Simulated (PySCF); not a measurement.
Species: Ag(CO)Me, C2H3AgO (singlet state).
Cartesian coordinates in Å at the PBE0-D3(BJ)/def2-SVP level; atoms count from 1:
```xyz
7
C2H3AgO angstrom
Ag    -0.0180    0.0190    0.6091
C     -0.0647    0.0794    2.6539
O     -0.0857    0.1110    3.7805
C      0.0346   -0.0434   -1.4648
H     -0.9832   -0.0226   -1.8866
H      0.5295   -0.9617   -1.8200
H      0.5875    0.8184   -1.8720
```

Level of theory: PBE0-D3(BJ)/def2-SVP geometry optimisation, gas phase, def2 core potentials past Kr (PySCF).

Q: Which atoms are bound to Ag1, and at what distances?

A: 2 atoms: C2 2.046 Å, C4 2.076 Å. The nearest atom not counted as bound is H7, at 2.68 Å (others tie with it).

Q: What is the shape at Ag1?

A: Linear: angle 179.9°. The Ag–C distances aren't all alike: 2.046 to 2.076 Å.

Q: What are the other bond lengths?

A: C2–O3 1.127 Å; C4–H5, C4–H6, C4–H7 1.102 Å.

Q: Give some angles away from the centre.

A: Ag1–C2–O3 179.7°.

Q: What are the rotational constants (commonest isotopes, rigid rotor)?

A: A = 157932, B = 1866, C = 1866 MHz: a prolate symmetric top.

Point group: C3v (tolerance 0.08 Å). Charge 0, singlet. Not checked by PBE0-D3(BJ)/def2-SVP frequencies.

Time and hardware: the PBE0-D3(BJ)/def2-SVP geometry optimisation behind this (7 atoms in its input) took 36 s of wall time on one thread (processor not recorded).
